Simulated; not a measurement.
Species: the nobelium ion No2+. Configuration: [Rn] 5f14.

All-electron calculation, scalar-relativistic Kohn-Sham, SCAN, spin-polarised, spherical densities, finite nucleus; meta-GGA in the generalised Kohn-Sham scheme; Fermi nuclear charge, rms radius 5.9 fm (estimated from 0.836 A^(1/3) + 0.57 fm). Program: a radial shooting solver on a logarithmic mesh with Libxc functionals.

Energy parts (hartree):
part                       energy
total                 -36546.3257
kinetic                45166.7227
electron-nucleus      -94495.2483
Hartree                13354.8237
exchange-correlation    -572.6238

Orbitals (lengths in bohr, moments of r in powers of bohr; <r^-3> diverges for s and p1/2; r(90%) holds 90 % of the orbital's charge):
1s: occ. 2; eigenvalue (hartree) -5516.234; r(90%) 0.0218; <r^4> 1.106e-07
2s: occ. 2; eigenvalue (hartree) -1076.674; r(90%) 0.0765; <r^4> 0.00001430
2p: occ. 6; eigenvalue (hartree) -856.9861; <r^-3> 74780; r(90%) 0.0770; <r^4> 0.00001474
3s: occ. 2; eigenvalue (hartree) -281.4348; r(90%) 0.186; <r^4> 0.0005028
3p: occ. 6; eigenvalue (hartree) -221.6706; <r^-3> 18920; r(90%) 0.199; <r^4> 0.0006587
3d: occ. 10; eigenvalue (hartree) -177.8008; <r^-3> 1884; r(90%) 0.188; <r^4> 0.0005192
4s: occ. 2; eigenvalue (hartree) -76.45582; r(90%) 0.386; <r^4> 0.009655
4p: occ. 6; eigenvalue (hartree) -56.97900; <r^-3> 5252; r(90%) 0.426; <r^4> 0.01425
4d: occ. 10; eigenvalue (hartree) -40.17840; <r^-3> 486.8; r(90%) 0.450; <r^4> 0.01750
4f: occ. 14; eigenvalue (hartree) -23.45755; <r^-3> 112.6; r(90%) 0.451; <r^4> 0.01742
5s: occ. 2; eigenvalue (hartree) -18.09614; r(90%) 0.769; <r^4> 0.1548
5p: occ. 6; eigenvalue (hartree) -11.84127; <r^-3> 1367; r(90%) 0.880; <r^4> 0.2643
5d: occ. 10; eigenvalue (hartree) -6.02269; <r^-3> 107.8; r(90%) 1.04; <r^4> 0.5037
6s: occ. 2; eigenvalue (hartree) -2.88213; r(90%) 1.73; <r^4> 3.968
6p: occ. 6; eigenvalue (hartree) -1.50804; <r^-3> 187.0; r(90%) 2.26; <r^4> 11.38
5f: occ. 14; eigenvalue (hartree) -0.77423; <r^-3> 13.25; r(90%) 1.68; <r^4> 4.071

The highest occupied level is 5f at -21.068 eV. The density falls to 0.001 e/bohr^3 at r = 3.42 bohr. The electron density at the nucleus is 1.636e+07 e/bohr^3 (large components only).

The run behind this took 0.32 s (wall time) on one thread (processor not recorded).
